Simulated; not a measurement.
Cn, 112 electrons, occupied as [Rn] 5f14 6d10 7s2 (a chosen configuration; the ground configuration is not known). All-electron calculation, scalar-relativistic Kohn-Sham, LDA (Slater exchange, Perdew-Wang correlation), spin-polarised, spherical densities, finite nucleus; Fermi nuclear charge, rms radius 6.07 fm (estimated from 0.836 A^(1/3) + 0.57 fm). Program: a radial shooting solver on a logarithmic mesh with Libxc functionals.

Local quantities along the radius. ELF = 1/(1 + alpha^2) is the electron localisation function; alpha = (tau - tau_W)/tau_unif compares the Pauli kinetic energy density with that of the uniform gas (summed over spins). tau is taken from the large components.

```
   r/bohr * ELF (the largest magnitude, 1, reaches the edge; | marks zero)
 0.000626 |                                                      *
0.0007346 |                                                      *
 0.000869 |                                                      *
 0.001028 |                                                      *
 0.001216 |                                                      *
 0.001438 |                                                      *
 0.001688 |                                                      *
 0.001997 |                                                      *
 0.002362 |                                                      *
 0.002794 |                                                      *
 0.003305 |                                                      *
 0.003879 |                                                     *
 0.004588 |                                                     *
 0.005428 |                                                   *
 0.006421 |                                                *
 0.007535 |                                           *
 0.008913 |                                 *
  0.01054 |                        *
  0.01247 |                  *
  0.01475 |                  *
  0.01731 |                      *
  0.02048 |                              *
  0.02423 |                                     *
  0.02866 |                                        *
   0.0339 |                                       *
  0.03979 |                                 *
  0.04707 |                       *
  0.05568 |                  *
  0.06586 |                       *
  0.07791 |                                *
  0.09143 |                                     *
   0.1082 |                                  *
   0.1279 |                        *
   0.1513 |                  *
    0.179 |                         *
   0.2101 |                                   *
   0.2485 |                                     *
    0.294 |                            *
   0.3478 |                *
   0.4114 |                    *
   0.4828 |                                *
   0.5711 |                                  *
   0.6756 |                             *
   0.7991 |                        *
   0.9453 |                        *
    1.109 |                           *
    1.312 |                             *
    1.552 |                             *
    1.836 |                           *
    2.155 |                          *
    2.549 |                       *
    3.016 |                   *
    3.567 |            *
     4.22 |     *
    4.952 | *
    5.858 *
    6.929 *
    8.197 *
```

On this mesh the ELF has minima near r = 0.015, 0.056, 0.15, 0.35, 0.80 bohr, which separate the shells, and maxima near 0.029 (0.75), 0.091 (0.69), 0.25 (0.69), 0.57 (0.64), 1.3 (0.55).

The calculation behind this took 0.52 s on one thread of Arm Neoverse N1. The host was shared, so the time is rough.
